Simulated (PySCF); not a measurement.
Spectrum to structure. Method used: TDDFT CAM-B3LYP/def2-SVPD, vertical, gas phase, core orbitals frozen in the response (PySCF 2.14.0, density-fitted response routines). Geometries: GFN2-xTB, one conformer each.

```tsv
state	ν̃ (cm⁻¹)	f	main configurations (H = HOMO, L = LUMO)
S1	63480	0.010	H→L (85%)
S2	65300	0.087	H→L+1 (85%)
S3	67100	0.064	H-1→L+1 (65%)
S4	67560	0.015	H-1→L (76%)
S5	69040	0.0021	H-2→L+1 (41%), H→L+4 (19%), H→L+7 (17%)
S6	70360	0.0016	H-2→L+1 (43%), H→L+4 (19%), H→L+3 (13%)
S7	71530	0.021	H-2→L (57%), H→L+2 (14%)
S8	71880	0.028	H→L+2 (51%), H→L+7 (11%), H-2→L (10%)
```

Task: Which structure fits?
A. `FC(F)[C@H]1CC[SiH2]C1`
B. `C[SiH2]/C(F)=C/C(F)(F)F`
C. `CC[Si@@H](F)C/C=C/F`

Result: A. Its S1, at 7.87 eV, is the highest among the candidates; the nearest of the others has S1 at 6.93 eV. S1 is HOMO→LUMO (85%). Löwdin shares by element: HOMO carbon 54% or more, silicon 22% (atoms not listed hold the other 24%); LUMO silicon 30%, carbon 16% or more, hydrogen 6% or more (atoms not listed hold the other 49%). At the same level the other candidates give, for their lowest levels:
- `CC[Si@@H](F)C/C=C/F`: 6.55 eV (f 0.159); 6.98 eV (f 0.034); 7.13 eV (f 0.018); 7.38 eV (f 0.051); 7.65 eV (f 0.086); T1 4.24 eV; HOMO -8.53, LUMO 0.95 eV
- `C[SiH2]/C(F)=C/C(F)(F)F`: 6.93 eV (f 0.503); 7.00 eV (f 0.009); 7.57 eV (f 0.014); 8.15 eV (f 0.010); 8.32 eV (f 0.019); T1 4.13 eV; HOMO -9.77, LUMO -0.05 eV
Triplets come from the Tamm–Dancoff approximation.

Run times: 3 timed runs behind this (TDDFT CAM-B3LYP/def2-SVPD; inputs of 15 to 18 atoms) took 84 s to 2.2 min of wall time each, on one thread of various Arm Neoverse processors. The hosts were shared with other jobs, which can slow a run.
